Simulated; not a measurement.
Input (CCSD(T,full)/cc-pwCVTZ):
A basis named .json is the Basis Set Exchange file of that set.

Input:
```yaml
crystal:
  periodic: [false, false, false]
  atoms:
    - {symbol: C, position_ang: [1.50492706, -0.60466710, -0.07475432]}
    - {symbol: C, position_ang: [1.44770015, 0.91750541, 0.24036628]}
    - {symbol: C, position_ang: [-0.06470589, 0.62140119, 0.42475711]}
    - {symbol: C, position_ang: [0.12960980, -0.71401574, 0.12316742]}
    - {symbol: C, position_ang: [-1.31589384, -0.96191009, -0.30454618]}
    - {symbol: C, position_ang: [-1.48805331, 0.61285143, -0.15318532]}
    - {symbol: H, position_ang: [2.28835060, -1.23843322, -0.46748317]}
    - {symbol: H, position_ang: [1.68142096, 1.54341397, -0.62461506]}
    - {symbol: H, position_ang: [1.99299505, 1.29271556, 1.10854041]}
    - {symbol: H, position_ang: [-1.45236276, -1.34466810, -1.31581685]}
    - {symbol: H, position_ang: [-1.91659155, -1.55342644, 0.38585634]}
    - {symbol: H, position_ang: [-1.58364837, 1.11280011, -1.12019523]}
    - {symbol: H, position_ang: [-2.29166764, 0.96060734, 0.49888356]}
basis:
  gaussian:
    orbitals: cc-pwCVTZ.json
magnetization: {spin_polarized: true, initial_magnetization: 1}
correlation: {method: ccsd_t, frozen_orbitals: {C: 0, H: 0}}
```

Output:

```
Functional definition: HF
integrals: 7.46 GiB planned
2076 factors; integrals over basis functions are off by at most 8.8e-4 eV
2.20 GiB of device memory are held for the factors and their scratch space
mean field: 2.26 GiB planned
mean field evaluation 1: about -6286.1471 eV, gradient 2.6e1 eV
mean field evaluation 2: about -6286.1498 eV, gradient 2.6e1 eV
mean field evaluation 4: about -6290.3924 eV, gradient 4.4e0 eV
mean field evaluation 8: about -6290.7490 eV, gradient 3.2e-1 eV
mean field evaluation 16: about -6289.6450 eV, gradient 1.2e1 eV
mean field -6290.75156444 eV, -231.1808559685 hartree, gradient 2.7e-6 eV, S^2 1.002931; 0 other end points of the search recorded, 0 dependent functions left out
reference -6290.75156444 eV, -231.1808559685 hartree; 22, 21 occupied and 334, 335 virtual orbitals, 2076 factors
second order -33.26888079 eV of doubles, -0.00000000 eV of singles
coupled cluster: 70.96 GiB planned
cycle   1  -33.93615368 eV  change   -6.7e-1 eV  update   1.3e-1
cycle   2  -34.75513160 eV  change   -8.2e-1 eV  update   4.4e-2
cycle   3  -34.96565476 eV  change   -2.1e-1 eV  update   3.2e-2
cycle   4  -34.97132303 eV  change   -5.7e-3 eV  update   1.7e-2
cycle   5  -34.98176919 eV  change   -1.0e-2 eV  update   7.4e-3
cycle   6  -34.98684236 eV  change   -5.1e-3 eV  update   2.3e-3
cycle   7  -34.98588168 eV  change    9.6e-4 eV  update   8.3e-4
cycle   8  -34.98615361 eV  change   -2.7e-4 eV  update   3.5e-4
cycle   9  -34.98625955 eV  change   -1.1e-4 eV  update   1.6e-4
cycle  10  -34.98613079 eV  change    1.3e-4 eV  update   7.7e-5
cycle  11  -34.98624442 eV  change   -1.1e-4 eV  update   4.6e-5
cycle  12  -34.98622723 eV  change    1.7e-5 eV  update   2.5e-5
coupled cluster: 70.96 GiB planned
perturbative correction -1.42851638 eV, -0.0524970085 hartree
Total energy: -6327.16630805 eV, -232.5190731133 hartree
```

It need not be the lowest isomer of its formula.

The determinant is spin-contaminated: <S^2> is 1.00 against 0.75 for a pure state.
